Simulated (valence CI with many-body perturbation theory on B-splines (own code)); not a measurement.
# Fr⁸¹⁺ in three bases

Computed by configuration interaction combined with many-body perturbation theory (CI+MBPT): four valence electrons over a frozen Dirac-Fock core [He], a basis of 9 s, 9 p, 8 d, 6 f, 3 g, 1 h functions for each j, with the one-electron correlation potential Σ1, the two-electron term Σ2, the three-electron term Σ3, Breit, model QED; selected CI, second order for the rest, scaled by the run's own slope (own B-spline code, finite nucleus).

No measured spectrum was set against this ion. As an estimate, large intervals hold to a few tenths of a per cent, small ones and those within an open d or f shell to about a per cent.

The reference run has the lowest level (2s^2 2p1/2^2) J=0 and an ionisation energy of 27065.8 eV. Its largest variational space holds 20000 state functions.

Levels are named by their leading jj configuration (3d3/2^4 stands for four electrons in 3d with j = 3/2), which in mixed levels can hold well under half, so a name can repeat and another be missing. Letters in brackets count levels of one name in rising energy.

Changed runs:
A. basis 6 s, 6 p, 5 d, 3 f, 1 g
B. basis 5 s, 5 p, 4 d, 2 f

Excitation energies of the reference run in Ry, and shifts in cm⁻¹:

| Level | Reference | A | B |
| --- | --- | --- | --- |
| (2s^2 2p1/2 2p3/2) J=1 | 223.06 | +313 | +46 |
| (2s^2 2p1/2 2p3/2) J=2 | 224.34 | +517 | +502 |
| (2s 2p1/2^2 2p3/2) J=2 | 252.41 | +230 | -301 |
| (2s 2p1/2^2 2p3/2) J=1 | 260.50 | +271 | +52 |
| (2s^2 2p3/2^2) J=2 | 450.33 | +598 | +290 |
| (2s^2 2p3/2^2) J=0 | 456.22 | +466 | +354 |
| (2s 2p1/2 2p3/2^2) J=2 [a] | 473.03 | +313 | -565 |
| (2s 2p1/2 2p3/2^2) J=3 | 476.45 | +782 | +307 |
| (2s 2p1/2 2p3/2^2) J=0 | 482.84 | +202 | -286 |
| (2s 2p1/2 2p3/2^2) J=1 [a] | 484.90 | +582 | +150 |
| (2s 2p1/2 2p3/2^2) J=2 [b] | 485.37 | +722 | +549 |
| (2s 2p1/2 2p3/2^2) J=1 [b] | 485.83 | +538 | +193 |
| Ionisation energy (eV) | 27065.8 | +0.059 | -0.035 |

Cost: 3 timed runs behind this took 5.8 to 19 s of wall time each, on one thread of Arm Neoverse V1. The hosts were shared with other jobs.
